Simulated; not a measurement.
Pulling the pair apart

The pair of Cu⁺ (SMILES [Cu+], atom 1) and CH2F2 (SMILES FCF, atoms 2–6), both closed shells, in one local arrangement (a lower one may exist), relaxed at PBE0-D4/def2-TZVP:

```xyz
6
angstrom
Cu -0.1761 0.4595 -2.1880
F -0.7691 0.8148 -0.0661
C 0.0438 -0.1144 0.5454
F 0.7206 -0.6916 -0.5080
H 0.7555 0.4001 1.1881
H -0.5747 -0.8684 1.0286
```

CH2F2 is shifted rigidly along the line between the mean atom positions of the two fragments (negative: closer). Counterpoise interaction energies in kcal/mol. Computed with an electronic-structure code (basis: def2-TZVPPD); correlated methods freeze the cores. The 3s and 3p shells of Cu and Zn are frozen; filled d shells are correlated. B3LYP uses VWN-RPA correlation.

```json
{"shift (Å)": "-0.22", "PBE0-D4": "-25.54", "HF": "-14.85", "B3LYP-D4": "-26.03"}
{"shift (Å)": "-0.11", "PBE0-D4": "-28.03", "HF": "-18.98", "B3LYP-D4": "-28.81"}
{"shift (Å)": "0.00", "PBE0-D4": "-28.57", "HF": "-20.91", "B3LYP-D4": "-29.54"}
{"shift (Å)": "0.11", "PBE0-D4": "-28.04", "HF": "-21.45", "B3LYP-D4": "-29.23"}
{"shift (Å)": "0.27", "PBE0-D4": "-26.06", "HF": "-20.89", "B3LYP-D4": "-27.29"}
{"shift (Å)": "0.56", "PBE0-D4": "-21.33", "HF": "-18.24", "B3LYP-D4": "-22.35"}
{"shift (Å)": "1.11", "PBE0-D4": "-13.95", "HF": "-13.11", "B3LYP-D4": "-14.48"}
{"shift (Å)": "2.23", "PBE0-D4": "-7.09", "HF": "-7.46", "B3LYP-D4": "-7.16"}
```

Task: What does CCSD(T) give at these shifts? (An estimate is asked for; the value comes from the calculation.)

Result: Computed: -21.59, -24.52, -25.42, -25.08, -23.49, -19.43, -12.98, -6.92 kcal/mol. For zero shift, CCSD(T) at an estimated basis limit (MP2 extrapolated from triple and quadruple zeta, plus CCSD(T) − MP2 in triple zeta) gives -27.88 kcal/mol. These are counterpoise interaction energies, counted from the two frozen fragments.

The T1 diagnostic stays at or below 0.016.

For scale, one of the runs: CCSD(T)/def2-TZVPPD, 218 basis functions, launched by `dft run in.yaml --threads 4 --pin off --events-out ev --progress --plain --max-ram 9574MiB`. The run took 95 s on 4 CPU threads of an Arm Neoverse V2 (shared host), with 3.4 GiB of host memory at its peak.
